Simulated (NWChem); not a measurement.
System: C2H4O2; SMILES C1OCO1

Here is an NWChem input.

```
start job
memory heap 200 mb stack 900 mb global 1100 mb
geometry units angstroms noautoz
  C      0.968922     0.000000     0.000000
  O      0.000000    -1.024093     0.000000
  C     -0.968922     0.000000     0.000000
  O      0.000000     1.024093     0.000000
  H      1.607489     0.000000    -0.906781
  H      1.607489     0.000000     0.906781
  H     -1.607489     0.000000     0.906781
  H     -1.607489     0.000000    -0.906781
end
basis spherical
  * library def2-svp
end
dft
  xc xwpbe 0.80 cpbe96 1.0 hfexch 1.00
  cam 0.2 cam_alpha 0.2 cam_beta 0.8
  iterations 150
  vectors input atomic output neutral.movecs
end
task dft energy
charge 1
dft
  odft
  mult 2
  vectors input atomic output cation.movecs
end
task dft energy
```

Structure relaxed at the PBE0/def2-SVP level.

Ions are spin-unrestricted doublets at the neutral geometry; other ion states weren't tried.

Task: Give the results of this calculation. (LRC-wPBEh/def2-SVP, vertical spin-unrestricted ions.) Quantities: vertical ionisation energy, ΔSCF (eV); −ε(HOMO) (eV).

Result: 
- vertical ionisation energy, ΔSCF (eV) = 9.79
- −ε(HOMO) (eV) = 9.00
